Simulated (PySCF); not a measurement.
Isomers C₆H₇N₃:

A. SMILES C=Cc1ncc(C)nn1
B. `C#Cc1nnn(C)c1C`
C. SMILES c1cnnc(C2CC2)n1
D. `Cn1nc(C#C)c(C)n1`
E. SMILES N1=C(C)N(C)N=C1C#C

Spectrum 1. ¹³C{¹H} NMR (computed): δ 177.6 (C), 153.9 (CH), 152.8 (CH), 20.2 (CH), 16.3 (CH2).

Spectrum 2. ¹³C{¹H} NMR (computed): δ 155.8 (C), 149.0 (C), 85.5 (CH), 81.0 (C), 36.0 (CH3), 13.9 (CH3).

Spectrum 3. ¹³C{¹H} NMR (computed): δ 167.0 (C), 161.5 (C), 153.3 (CH), 143.3 (CH), 134.4 (CH2), 22.3 (CH3).

Spectrum 4. ¹³C{¹H} NMR (computed): δ 145.3 (C), 133.6 (C), 91.2 (CH), 79.5 (C), 34.8 (CH3), 10.5 (CH3).

Spectrum 5. ¹³C{¹H} NMR (computed): δ 155.3 (C), 133.9 (C), 92.9 (CH), 79.1 (C), 41.4 (CH3), 13.1 (CH3).

One conformer, no relativistic terms, no solvent, equivalent nuclei averaged. GIAO PBE0/pcSseg-1 shieldings; GFN2-xTB geometry; PySCF.

Chemical shifts δ = σref − σ; ¹³C vs TMS, all at this level. Shifts are as computed. Against solution values, carbons near 30 ppm lie about +3 ppm off and those near 130 ppm about +5 ppm. Of 1211 compounds with measured shifts, 218 miss one by over three times the rms of a fit or turn the order of signals round; such compounds aren't used in these exercises.

Problem. Match each spectrum to its structure.

Solution. 1–C, 2–E, 3–A, 4–B, 5–D.

- Spectrum 1 (C): 5 ¹³C signals; δC 153.9 is an aromatic CH next to a ring nitrogen; δC 152.8 is an aromatic CH next to a ring nitrogen.
- Spectrum 2 (E): 6 ¹³C signals; δC 85.5 is a terminal alkyne carbon; δC 81.0 is an alkyne carbon.
- Spectrum 3 (A): 6 ¹³C signals; δC 153.3 is an aromatic CH next to a ring nitrogen; δC 143.3 is an alkene CH.
- Spectrum 4 (B): 6 ¹³C signals; δC 91.2 is a terminal alkyne carbon; δC 79.5 is an alkyne carbon.
- Spectrum 5 (D): 6 ¹³C signals; δC 92.9 is a terminal alkyne carbon; δC 79.1 is an alkyne carbon.

Timing: 5 timed runs behind this (PBE0/pcSseg-1 NMR shielding; inputs of 16 atoms) took 73 s to 1.7 min of wall time each (median 84 s), on one thread (processor not recorded).
